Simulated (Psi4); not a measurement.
Input for Psi4:
```
memory 2 GB

molecule mol {
1 1
  O     0.623757   -0.284607    0.321453
  O    -0.539542    0.250035   -0.287467
  H     1.366644   -0.205826   -0.316162
  H    -0.838253    0.982836    0.325740
  H    -1.202115   -0.500436   -0.281464
}

set basis cc-pvdz
set reference rhf
set puream false

energy('mp2')
print_variables()
```

### Question
Give the nuclear repulsion energy at the level MP2/cc-pVDZ run with Psi4.

### Answer
43.9233 Eh

### Question
What is the computed number of basis functions (MP2/cc-pVDZ)?

### Answer
45

### Question
Predict the MP2 correlation energy from MP2/cc-pVDZ.

### Answer
-0.3964 Eh

### Question
Estimate the total energy that MP2/cc-pVDZ returns for this input.

### Answer
-151.4530 Eh
